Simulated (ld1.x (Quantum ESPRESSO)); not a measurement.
## What the settings do to the RRKJ potential of scandium

Base potential:

ld1.x (Quantum ESPRESSO) 7.5 input, shortened:

```
&input
   title='Sc', zed=21., rel=1, dft='REVPBE', iswitch=3,
   config='[Ar] 3d1 4s2 4p0'
 /
 &inputp
   pseudotype=2, tm=.false., lloc=-2, rcloc=2.25,
   nlcc=.true., new_core_ps=.true.
 /
3
3S  1  0   2.00   0.00  1.30  1.30  0.0
3P  2  1   6.00   0.00  0.95  0.95  0.0
3D  3  2   1.00   0.00  2.65  2.65  0.0
 &test
   configts(1)='3s2 3p6 3d1 4s2 4p0'
 /
```

Occupied shells without a wave of their own: 4s. They enter only through the test configuration that unscreens the potential, and ld1.x also counts them in the model core charge.

Cutoffs, loose and tight: the cutoffs (Ry, on a coarse ladder) from which the occupation-weighted sum of valence levels, in a spherical-Bessel basis at the reference potential, stays within 10 and 1 mRy of its value at 400 Ry. They do not see the model core or the augmentation charge, which bear on the density cutoff. Test errors are all-electron minus pseudo excitation energies from the reference, over the configurations 3s2 3p6 3d1 4s1 4p0; 3s2 3p6 3d1 4s0 4p0; 3s2 3p6 3d0 4s0 4p0; 3s2 3p6 3d2 4s1 4p0; 3s2 3p6 3d1 4s0 4p1; 3s2 3p6 3d1 4s1.5 4p0; 3s2 3p5 3d1 4s2 4p0. A dash means not determined; rows that change the core or the reference have their own tests.

With those shells counted twice in exchange and correlation these files are broken, and their errors move erratically; no question is asked of them.

The default core radius of the base comes out at 0.56 bohr.

```tsv
change	outcome	cutoff, loose	cutoff, tight	bound ghosts	largest test error (meV)
base	generated, misses its reference levels by 0.22 eV	120 Ry	160 Ry	none	+739
wave 3s (bound): rc 1.30 bohr becomes 3s (bound): rc 1.50 bohr	generated, misses its reference levels by 0.19 eV	120 Ry	160 Ry	none	+570
reference 3s2 3p6 3d1 4s1 4p0	generated, misses its reference levels by 0.35 eV	120 Ry	160 Ry	none	+974
core correction Bessel-smoothed model core inside 0.36 bohr	generated, misses its reference levels by 0.22 eV	120 Ry	160 Ry	none	+739
wave 3p (bound): rc 0.95 bohr becomes 3p (bound): rc 0.60 bohr	failed: compute_chi: n is too large	–	–	–	–
all radii but the core radius scaled by about 0.87 (s 1.14, p 0.82, d 2.30 bohr); local potential all-electron potential smoothed inside 1.96 bohr (lloc = -2)	failed: compute_phi: phi has nodes before r_c	–	–	–	–
local potential the s channel	generated	120 Ry	160 Ry	none	-1087
```

Time and hardware: 7 timed runs behind this (2 unconverged or failed) lasted 0.1 to 2.5 s of wall time each (median 1.5 s), on one thread (processor not recorded).
